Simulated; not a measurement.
Results of a calculation; reference values are marked as such.
Bh2+, configuration [Rn] 5f14 6d4 7s1 (the NIST ground configuration). Level of theory: Dirac Kohn-Sham, LDA (Slater exchange, Perdew-Wang correlation), spin-unpolarised, spherical densities, finite nucleus; open shells are shared between the two j in proportion to 2j + 1; Fermi nuclear charge, rms radius 5.97 fm (estimated from 0.836 A^(1/3) + 0.57 fm) (a radial shooting solver on a logarithmic mesh with Libxc functionals).

Normalised radial functions P(r) = r R(r) (large component), r in bohr:

r	6p1/2	5f7/2	7s1/2
0.0007482	0.0247	0.0000	0.0394
0.001022	0.0315	0.0000	0.0462
0.001385	0.0400	0.0000	0.0529
0.001893	0.0515	0.0000	0.0594
0.002586	0.0666	0.0000	0.0644
0.003532	0.0864	0.0000	0.0661
0.004787	0.1114	0.0000	0.0623
0.00654	0.1432	0.0001	0.0500
0.008935	0.1795	0.0002	0.0263
0.01211	0.2134	0.0007	-0.0082
0.01654	0.2329	0.0021	-0.0507
0.0226	0.2131	0.0062	-0.0864
0.03063	0.1284	0.0168	-0.0918
0.04185	-0.0367	0.0439	-0.0443
0.05717	-0.2314	0.1050	0.0509
0.0781	-0.3150	0.2235	0.1280
0.1058	-0.1395	0.4026	0.0888
0.1446	0.2478	0.6000	-0.0773
0.1975	0.4292	0.6563	-0.1790
0.2677	0.0478	0.3895	-0.0217
0.3658	-0.5429	-0.2353	0.2277
0.4997	-0.4463	-0.9083	0.1390
0.6772	0.3898	-1.1993	-0.2367
0.9252	1.0715	-1.0236	-0.3621
1.264	0.9946	-0.6247	0.0240
1.727	0.5159	-0.2797	0.5473
2.34	0.1611	-0.0923	0.7439
3.197	0.0261	-0.0194	0.5499
4.368	0.0019	-0.0023	0.2330
5.919	0.0001	-0.0001	0.0540
8.087	0.0000	0.0000	0.0054

6p1/2: eigenvalue -84.717 eV, 4 radial nodes at r = 0.0394, 0.119, 0.274, 0.596 bohr, <r> = 1.14 bohr, 90 % of the charge inside 1.64 bohr. 5f7/2: eigenvalue -52.748 eV, 1 radial node at r = 0.330 bohr, <r> = 0.843 bohr, 90 % of the charge inside 1.30 bohr. 7s1/2: eigenvalue -23.118 eV, 6 radial nodes at r = 0.0113, 0.0489, 0.127, 0.274, 0.563, 1.25 bohr, <r> = 2.57 bohr, 90 % of the charge inside 3.67 bohr.

Cost: the run behind this took 0.22 s (wall time) on one thread (processor not recorded).
